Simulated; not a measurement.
Ideal-gas functions of B$_{2}$FH$_{4}$N (`NBBF`) at 400 K and 1 bar, from a frequency run at PBE0-D4/def2-TZVP.

Molar mass 58.66 g/mol, point group Cs (symmetry number 1), electronic degeneracy 1, moments of inertia 12.708, 145.487, 158.188 u Å². Harmonic wavenumbers (cm⁻¹, unscaled): 28, 195, 395, 491, 679, 786, 845, 934, 948, 1111, 1154, 1300, 1412, 1648, 2511, 2593, 3591, 3685.

Use S(trans) = R[1.5 ln M + 2.5 ln T − 1.1517]; rotational temperatures θ = 24.2544 K / I; S(rot) = R[ln(√π/σ · √(T³/θAθBθC)) + 1.5]; for each mode x = 1.438777 ν̃/T, S = R[x/(eˣ − 1) − ln(1 − e⁻ˣ)] and H = RT x/(eˣ − 1); 1 cm⁻¹ = 0.0119627 kJ/mol; R = 8.31446 J/(mol·K).

**Question.** By hand: the entropy, in J/(mol·K).

**Answer.** Translation 165.7. Rotation: θ = 1.9086, 0.1667, 0.1533 K, giving 104.5. Vibration, mode by mode: 27.40, 11.43, 6.06, 4.59, 2.69, 1.99, 1.68, 1.30, 1.25, 0.78, 0.68, 0.44, 0.32, 0.15, 0.01, 0.01, 0.00, 0.00, in all 60.8. Electronic 0.0. Sum 331.0 J/(mol·K).

**Question.** By hand: H − E and G − E in kJ/mol, counted from the electronic energy.

**Answer.** Zero-point energy ½ × 24306 × 0.0119627 = 145.4; thermal vibration 11.6; translation, rotation and pV give 4 RT = 13.3. H − E = 170.3 kJ/mol, and G − E = 170.3 − 400 × 331.0/1000 = 37.9 kJ/mol.

Vibration gives 18 % of the entropy, 27.4 J/(mol·K) of it from the mode under 150 cm⁻¹: soft modes count most, and the harmonic formula is weakest for them. The sum counts one conformer and one mirror image; others add a mixing term.

Wall-clock times of runs on this molecule (8 atoms): PBE0-D4/def2-TZVP relaxation, 28 s; PBE0-D4/def2-TZVP vibrational analysis, 87 s. They ran on 2 threads of Intel Xeon Platinum 8488C. The hosts were shared with other jobs. The program was a development build.
